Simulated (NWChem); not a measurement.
```csv
,SMILES,formula,geometry optimised at
A,CO[Si@H](O)Cl,CH5ClO2Si,PBE-D3(BJ)/def2-SVP
B,COC=C(F)F,C3H4F2O,PBE-D3(BJ)/def2-SVP
C,[F][In]([F])[SiH3],InSiH3F2,PBE0/def2-SVP
D,C[SiH2][SiH3],CH8Si2,PBE0/def2-SVP
```

Q: Rank by dipole moment, lowest first, as NWChem gives it at B97-D/def2-SVP; def2 core potentials past Kr. Flexible species stand in one conformer each, which need not be the lowest.

A: D (0.94 D), A (1.71 D), B (2.34 D), C (4.48 D)
